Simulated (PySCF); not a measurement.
Question: What does the PBE0-D3(BJ)/def2-SVP structure of `N#[C][Pd-](<-[C-]#[O+])(<-[C-]#[O+])<-[C-]#[O+]` ([Pd(CN)(CO)3]-) look like in three dimensions? (Charge -1 and singlet state.)

Answer: 
```
atom  x, y, z in Å
Pd1    0.022   -0.007   -0.246
C2     0.065    0.017    1.868
N3     0.082    0.031    3.036
C4     1.917   -0.037   -0.731
O5     3.048   -0.061   -0.926
C6    -0.942    1.635   -0.685
O7    -1.533    2.604   -0.859
C8    -0.965   -1.641   -0.659
O9    -1.560   -2.609   -0.823
```

Any rigid rotation of these coordinates is as good. Atoms count from 1 in this order. The C–Pd distances run from 1.953 Å (Pd1–C8) to 2.115 Å (Pd1–C2), a spread of 0.162 Å. All 3 C–O bonds measure 1.148 Å. Pd1 (palladium bonded to 4 C) is distorted tetrahedral (angles from 103.0° to 115.8°).

Bonds between heavy atoms (Å): Pd1–C2 2.115, Pd1–C4 1.956, Pd1–C6 1.955, Pd1–C8 1.953, C2–N3 1.168, C4–O5 1.148, C6–O7 1.148, C8–O9 1.148.

Level of theory: PBE0-D3(BJ)/def2-SVP geometry optimisation, gas phase, def2 core potentials past Kr (PySCF 2.14.0).

Not checked by PBE0-D3(BJ)/def2-SVP frequencies. The geometry's basis has no diffuse functions, a weakness for an anion.

On an Intel Xeon Platinum 8488C with one thread, no GPU (shared host), this took 2.4 min and 0.56 GiB of memory at its peak. That covers the optimisation of the geometry.
